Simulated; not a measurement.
Reactions of CH$_{8}$Ge$_{2}$O$_{2}$, SMILES `[OH][GeH2][CH2][GeH2][OH]`.

Computed with an electronic-structure code on PBE0-D4/def2-TZVP structures; ΔE is electronic, products minus reactants. CCSD(T)/CBS adds triple-zeta CCSD(T) − MP2 to the extrapolated MP2 energy (def2 sets, frozen cores). This one scheme is used for every species, atoms too. Functionals use def2-TZVPP. Open shells (•) are unrestricted, without spin–orbit coupling. Spin–orbit coupling would lower the free atoms: a little for C, O; clearly for Ge. For Ge outer-core shells are correlated without core-valence functions, so the limit isn't a true one: a few kJ/mol of doubt a bond, and 10 to 20 or more in all where bonds break to atoms. Scalar relativity is left out up to krypton. Each species was taken in one conformer, which may not be the lowest.

| reaction | r2SCAN-D4 (eV) | PBE0-D4 (eV) | ωB97M-V (eV) | PBE-D4 (eV) |
| --- | --- | --- | --- | --- |
| `[OH][GeH2][CH2][GeH2][OH]` → C• + 2 Ge• + 8 H• + 2 O• | 44.69 | 44.14 | 44.50 | 44.86 |
| `[OH][GeH2][CH2][GeH2][OH]` + NH₃ → `N[CH2][GeH2][OH]` + `[OH][GeH3]` | 1.13 | 1.10 | 1.11 | 1.08 |
| `[OH][GeH2][CH2][GeH2][OH]` + `NN[SiH3]` → `[OH][GeH2][NH][SiH3]` + `N[CH2][GeH2][OH]` | -1.05 | -1.00 | -1.04 | -0.96 |
| `[OH][GeH2][CH2][GeH2][OH]` + HCl → `[OH][GeH2][CH2]Cl` + `[OH][GeH3]` | 0.89 | 0.90 | 0.90 | 0.86 |
| `[OH][GeH2][CH2][GeH2][OH]` → `[CH2][GeH2][OH]`• + `[OH][GeH2]`• | 3.51 | 3.70 | 3.80 | 3.66 |
| `[OH][GeH2][CH2][GeH2][OH]` → `[CH2]` (triplet) + `[OH][GeH2][GeH2][OH]` | 4.52 | 4.71 | 4.84 | 4.74 |

Q: Give the CCSD(T)/CBS values in the same order. (An estimate is asked.)

A: Computed: 44.99, 1.18, -1.11, 0.96, 3.95, 4.87 eV.

Largest T1 diagnostic: 0.015, for `[OH][GeH2]`•.

Wall times of runs on species here (2 to 13 atoms): PBE-D4/def2-TZVPP single point (12 runs), 0.25 to 11 s each on 2 to 4 threads, plus one NVIDIA H100 GPU for one of the runs; PBE0-D4/def2-TZVP vibrational analysis (10 runs), 1.5 s to 2.6 min each on 2 to 4 threads. They ran on various AMD EPYC, Arm Neoverse and Intel Xeon processors (where recorded). Some hosts and some GPUs were shared, so the times are rough. The program was a development build.
